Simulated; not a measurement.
The same group exchange along the group B, Al, Ga, In.

Calculated with an electronic-structure code (gas phase, PBE0-D4/def2-TZVP geometries, no zero-point term in ΔE). CBS: MP2 limit from def2 TZ/QZ plus the TZ coupled-cluster correction, frozen cores. This one scheme is used for every species. Functionals use def2-TZVPP. Elements past krypton have def2 core potentials. For Ga, In outer-core shells are correlated without core-valence functions, which leaves a few kJ/mol of doubt a bond. Scalar relativity is left out up to krypton. One conformer a species, not always the lowest.

```
                                            reaction  CCSD(T)/CBS(def2) (kcal/mol)
                 `FBCF` + `CCCl` → `CC(Cl)CF` + `BF`                           4.0
`F[CH2][AlH][F]` + `CCCl` → `CC(Cl)CF` + `[F][AlH2]`                             ?
`F[CH2][GaH][F]` + `CCCl` → `CC(Cl)CF` + `[F][GaH2]`                          -1.3
`F[CH2][InH][F]` + `CCCl` → `CC(Cl)CF` + `[F][InH2]`                          -3.7
```

(1) Fill in the missing values. (Estimate.)

Largest T1 diagnostic: 0.016, for `[F][InH2]`.

## Answers

(1) The calculation gave: `F[CH2][AlH][F]` + `CCCl` → `CC(Cl)CF` + `[F][AlH2]`: -2.0 kcal/mol.

Wall-clock times of runs on species here (4 to 11 atoms): PBE0-D4/def2-TZVPP single point (10 runs), 0.3 to 4.6 s each; PBE0-D4/def2-TZVP vibrational analysis (10 runs), 2.1 s to 3.9 min each. They ran on 2 to 4 threads of various Arm Neoverse processors (where recorded). Some hosts were shared, so the times are rough. The program was a development build.
